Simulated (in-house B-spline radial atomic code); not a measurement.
RPA and G0W0 on B3LYP (VWN-RPA): Rf³⁺

Configuration [Rn] 5f14 7s1, highest spin, mean-field start B3LYP (VWN-RPA). Computed with an all-electron radial atomic-structure program (B-spline basis): all electrons, scalar-relativistic (spin-free one-electron X2C), finite nucleus, each spin shell either full or empty, empty states to l = 9 with an (l + 1/2)⁻⁴ tail; G0W0 by contour deformation at full frequency.

Without the two-electron picture change, the correlation of inner shells comes somewhat too large for so heavy an element.

RPA overbinds a lone outer s electron by self-correlation, and G0W0 tends to as well.

Command:
```bash
python run_gw.py task.json out
```
Settings (radii: box in bohr, nucleus in fm):
```
Z                        104
electrons                101
configuration            [Rn] 5f14 7s1
hamiltonian              x2c
method                   b3lyp
lmax                     9
rms_radius               5.95324
spin_polarised           True
box_radius               14.14
intervals                67
ion_configuration        [Rn] 5f14
```

Cost of the run: 35 s on 1 thread of Arm Neoverse N1, with other jobs on the host.

Energies (hartree):

```csv
term,value
mean-field total,-38526.97502
Hartree-Fock functional on these orbitals,-38515.23811
direct second order,-11.266
second-order exchange,2.7065
SOSEX correction,2.5359
```

(1) What is the RPA correlation energy, and what remains with SOSEX?

Quasi-particle levels (eV):

| level | occupied | mean field | Σx - vxc | Σc | QP weight | G0W0 |
| --- | --- | --- | --- | --- | --- | --- |
| 7s up | yes | -29.092 | -1.60 | ? | ? | ? |
| 5f down | yes | -47.83 | -8.58 | 1.73 | 0.900 | -54.67 |
| 5f up | yes | -47.89 | -8.58 | 1.73 | 0.899 | -54.74 |
| 6p down | yes | -63.62 | -6.17 | -0.41 | 0.874 | -70.20 |
| 7s down | no | -26.895 | 5.16 | -2.74 | 0.734 | -24.469 |

G0W0 = mean field + (Σx - vxc) + Σc, with Σc (partial-wave tail included) taken at the quasi-particle energy. Only the outer levels were computed.

(2) Where does G0W0 put 7s up?

(3) What does it cost to remove one electron (to [Rn] 5f14) by differences of total energies, each species on its own start (correlation terms add to the Hartree-Fock functional)?

Results:

(1) RPA gives -9.8035 hartree (-2.64 eV per electron); RPA + SOSEX gives -7.2676, and the second-order doubles -8.5592 hartree (no singles). RPA lacks exchange-type terms and so overcorrelates at short range.

(2) At -32.40 eV, with Σc = -1.71 eV and a quasi-particle weight of 0.951. The tabulated removal energy is 31.87 ± 0.04 eV (NIST, tabulated theory); the calculation leaves out spin-orbit coupling, Breit and QED terms, and what these don't explain is the method's own error.

(3) B3LYP (VWN-RPA) 32.20 eV, Hartree-Fock functional 30.46 eV, + RPA 32.22 eV, + RPA + SOSEX 31.62 eV, + second order 32.79 eV. Tabulated: 31.87 ± 0.04 eV (NIST, tabulated theory); the calculation leaves out spin-orbit coupling, Breit and QED terms, and what these don't explain is the method's own error.
